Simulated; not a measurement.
Ligand-field states of [Co(tn)2]2+ (C6H20CoN4²⁺) at its PBE-D4/def2-SVP geometry (relaxed as a quartet).

```xyz
31

Co   -0.2307    0.1701   -0.2492
N     0.2577   -1.8162   -0.3380
C     1.6012   -2.0400   -0.9745
C     1.6983   -1.4461   -2.3794
C     1.7226    0.0788   -2.4767
N     0.4048    0.7070   -2.1192
H     0.2475   -2.2834    0.5845
H    -0.4477   -2.3381   -0.8873
H     2.3680   -1.5950   -0.3058
H     1.8089   -3.1297   -1.0146
H     2.6430   -1.8177   -2.8275
H     0.8980   -1.8637   -3.0326
H     2.0041    0.3832   -3.5064
H     2.4919    0.5040   -1.7982
H    -0.2915    0.4211   -2.8303
H     0.4819    1.7304   -2.2473
N     0.6456    1.1658    1.3103
C    -0.0838    0.9396    2.6053
C    -1.5574    1.3388    2.5339
C    -2.4642    0.4564    1.6768
N    -2.1823    0.5855    0.2061
H     1.6416    0.9228    1.4455
H     0.6623    2.1844    1.1260
H     0.0203   -0.1349    2.8661
H     0.4193    1.5121    3.4123
H    -1.9554    1.3086    3.5693
H    -1.6552    2.4062    2.2297
H    -3.5266    0.7148    1.8685
H    -2.3434   -0.6134    1.9487
H    -2.4212    1.5504   -0.0840
H    -2.8578   -0.0019   -0.3119
```

CASSCF(7,5) on the Co 3d shell in def2-SVP, averaged with equal weights over 10 quartets and 12 doublets, then SC-NEVPT2; no spin–orbit coupling. The space holds no ligand orbitals and no second d shell, so covalent complexes are described poorly.

Estimate the states' energies above the lowest.


| state | CASSCF (cm⁻¹) | NEVPT2 (cm⁻¹) |
| --- | --- | --- |
| quartet 1 | 0 | 0 |
| quartet 2 | 3351 | 3998 |
| quartet 3 | 5145 | 6219 |
| quartet 4 | 5265 | 6362 |
| quartet 5 | 7614 | 9184 |
| quartet 6 | 7706 | 9288 |
| quartet 7 | 8404 | 9887 |
| quartet 8 | 22816 | 21505 |
| quartet 9 | 23780 | 22241 |
| quartet 10 | 23900 | 22352 |
| doublet 1 | 20276 | 19013 |
| doublet 2 | 20364 | 19012 |
| doublet 3 | 20403 | 18982 |
| doublet 4 | 20588 | 19405 |
| doublet 5 | 20651 | 19498 |
| doublet 6 | 21800 | 21420 |
| doublet 7 | 23052 | 22595 |
| doublet 8 | 24151 | 24130 |
| doublet 9 | 24190 | 24175 |
| doublet 10 | 26263 | 24742 |
| doublet 11 | 26762 | 25290 |
| doublet 12 | 27050 | 26031 |
The lowest NEVPT2 state is a quartet. Run time 3.9 min (2 threads of AMD EPYC 7R13 on a shared host and a share (18 GiB) of an NVIDIA H100 80GB HBM3), peak host memory 2.3 GiB.
